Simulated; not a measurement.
`C=[CH][GeH2][OH]` + `ClB[TeH]` → `[OH][GeH2][TeH]` + `C=CBCl`  (redistribution)

Program: an electronic-structure code. Geometries: PBE0-D4/def2-TZVP. ΔE: electronic, gas phase. CBS: MP2 limit from def2 TZ/QZ plus the TZ coupled-cluster correction, frozen cores. def2 core potentials past Kr. For Ge, Te outer-core shells are correlated without core-valence functions, which leaves a few kJ/mol of doubt a bond. Scalar relativity is left out up to krypton. Each species was taken in one conformer, which may not be the lowest.

`C=[CH][GeH2][OH]`:

```xyz
10

C     1.355   -0.756    0.592
C     0.130   -0.397    0.956
Ge   -1.130    0.356   -0.310
O    -0.271    0.663   -1.844
H     2.066   -1.174    1.298
H     1.695   -0.651   -0.435
H    -0.177   -0.522    1.993
H    -1.722    1.676    0.230
H    -2.249   -0.624   -0.688
H     0.303    1.429   -1.792
```

`ClB[TeH]`:

Z-matrix (Å, degrees):
```
B
Cl 1 1.738
Te 1 2.120 2 124.0
H 1 1.190 2 119.1 3 -180.0
H 3 1.658 1 95.2 2 0.0
```

`[OH][GeH2][TeH]`:

Z-matrix (Å, degrees):
```
Ge
Te 1 2.559
O 1 1.779 2 111.2
H 1 1.539 2 108.1 3 121.5
H 1 1.531 2 110.0 3 -114.7
H 2 1.657 1 90.8 3 -100.3
H 3 0.960 1 112.2 2 43.5
```

`C=CBCl`:

Cartesian coordinates in Å:
```
C 0.669 -0.215 1.094
C 0.317 -0.392 -0.184
B -0.795 0.464 -0.795
Cl -1.278 0.257 -2.464
H 0.175 0.532 1.709
H 1.451 -0.796 1.574
H 0.832 -1.149 -0.771
H -1.370 1.298 -0.162
```

```tsv
species	CCSD(T)/CBS(def2) energy (Eh)
`C=[CH][GeH2][OH]`	-2230.99421
`ClB[TeH]`	-753.54186
`[OH][GeH2][TeH]`	-2421.45317
`C=CBCl`	-563.09944
```

Question: Work out ΔE.

Answer: ΔE = (-2421.45317) + (-563.09944) − (-2230.99421) − (-753.54186) = -0.01654 Eh = -10.4 kcal/mol.

Largest T1 diagnostic among the species: 0.014.

In def2-TZVPP, CCSD(T) changes the Hartree–Fock value by +6.0 kcal/mol (the triples alone add +0.7 kcal/mol) and MP2 changes it by +5.8 kcal/mol.

Wall-clock times of runs on species here (5 to 10 atoms): PBE0-D4/def2-TZVPP single point (4 runs), 2.2 to 3.4 s each on 2 to 4 threads; PBE0-D4/def2-TZVP relaxation (4 runs), 14 to 40 s each on 2 to 4 threads; CCSD(T)/def2-TZVPP single point (4 runs), 34 s to 2.3 min each on 2 to 4 threads; PBE0-D4/def2-TZVP vibrational analysis (3 runs), 58 s to 1.9 min each on 2 threads. The processor was Arm Neoverse V2 (where recorded). Some hosts were shared with other jobs. The program was a development build.
